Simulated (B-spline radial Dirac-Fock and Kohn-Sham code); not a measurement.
## Core-hole lifetimes of Es⁷⁺

System: einsteinium as Es⁷⁺ in the configuration [Rn] 5f6.

The computed values come from a radial B-spline solver: independent-particle rates on relativistic LDA orbitals of the hole state (multipoles up to L = 3, Coulomb Auger matrix elements, transition energies from Dirac-Fock).

Partial widths are in eV. Coster-Kronig decay leaves a hole in the same principal shell; its rates are the weakest part of the model, often 1.5 to 2.5 times too large and more for N holes. Holes without an open Auger channel, or with an unreliable SCF state, are not listed.

```
 hole  radiative  Auger  Coster-Kronig  total  fluorescence yield  lifetime (fs)
   1s        122   2.37              0    124               0.981        0.00530
   2s       3.61   2.36           11.4   17.4               0.208         0.0379
2p1/2       6.12   3.17           2.48   11.8               0.520         0.0559
2p3/2       5.05   5.00              0   10.0               0.502         0.0655
   3s      0.186   1.84           18.0   20.0             0.00929         0.0329
3p1/2      0.194   1.93           13.7   15.8              0.0123         0.0417
3p3/2      0.220   2.87           8.68   11.8              0.0187         0.0559
3d3/2      0.293   3.93          0.146   4.37              0.0671          0.151
3d5/2      0.268   4.24              0   4.50              0.0596          0.146
   4s     0.0127  0.577           10.7   11.3             0.00112         0.0581
4p1/2     0.0149  0.624           8.05   8.69             0.00172         0.0758
4p3/2     0.0103  0.726           7.33   8.06             0.00128         0.0816
4d3/2    0.00672  0.844           4.46   5.31             0.00127          0.124
4d5/2    0.00513  0.956           4.83   5.79            0.000886          0.114
4f5/2   0.000253  0.456              0  0.456            0.000556           1.44
4f7/2   0.000226  0.517              0  0.517            0.000436           1.27
```
